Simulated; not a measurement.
Computed with an electronic-structure code on PBE0-D4/def2-TZVP structures; ΔE is electronic, products minus reactants. CCSD(T)/CBS adds triple-zeta CCSD(T) − MP2 to the extrapolated MP2 energy (def2 sets, frozen cores). DFT in def2-TZVPP. B3LYP here is the variant with VWN-RPA as its local correlation; programs differ in this. One conformer a species, not always the lowest.

Consider the ligand exchange at a B–O bond: `O[B-]1(O)OC=CC=[O+]1` + `O[Si](Cl)(Cl)Cl` → `OB(O)O[Si](Cl)(Cl)Cl` + `O=C/C=C\O`.

| level | ΔE (kJ/mol) | difference from CCSD(T)/CBS |
| --- | --- | --- |
| PBE-D4 | -40.2 | -2.4 |
| r2SCAN-D4 | -35.7 | 2.1 |
| PBE0-D4 | -36.7 | 1.1 |
| B3LYP-D4 | -44.9 | -7.1 |
| ωB97X-V | -34.7 | 3.1 |
| ωB97M-V | -34.6 | 3.2 |
| B2PLYP | -41.9 | -4.1 |
| PBE | -41.2 | -3.4 |
| r2SCAN | -35.6 | 2.2 |
| PBE0 | -37.1 | 0.7 |
| B3LYP | -46.5 | -8.7 |
| HF/def2-TZVPP | -45.7 | -7.9 |
| MP2/def2-TZVPP | -36.1 | 1.7 |
| SCS-MP2/def2-TZVPP | -39.4 | -1.6 |
| CCSD/def2-TZVPP | -37.4 | 0.4 |
| CCSD(T)/def2-TZVPP | -36.1 | 1.7 |
| HF/def2-QZVPP | -47.1 | -9.3 |
| MP2/def2-QZVPP | -37.5 | 0.3 |
| SCS-MP2/def2-QZVPP | -41.0 | -3.2 |
| HF/CBS(def2) | -47.2 | -9.4 |
| MP2/CBS(def2) | -37.8 | 0.0 |
| CCSD/CBS(def2) | -39.1 | -1.3 |
| CCSD(T)/CBS | -37.8 | 0 |

Largest T1 diagnostic among the species: 0.018.

In def2-TZVPP, CCSD(T) changes the Hartree–Fock value by +9.6 kJ/mol (the triples alone add +1.3 kJ/mol) and MP2 changes it by +9.5 kJ/mol. From PBE to PBE0 (25 % exact exchange), in def2-TZVPP and without D4, ΔE moves by +4.1 kJ/mol.

CCSD(T)/CBS has its own doubt, a few kJ/mol and more with outer-core shells, so smaller differences from it don't rank the levels.

Wall times of runs on species here (6 to 13 atoms): PBE-D4/def2-TZVPP single point (4 runs), 2.3 to 4 s each on 2 threads, plus one NVIDIA H100 GPU for 2 of the runs; PBE0-D4/def2-TZVP vibrational analysis (2 runs), 84 s to 2.7 min each on 2 threads. The processor was AMD EPYC 7R13 (where recorded). Some hosts and some GPUs were shared, and the program was a development build.
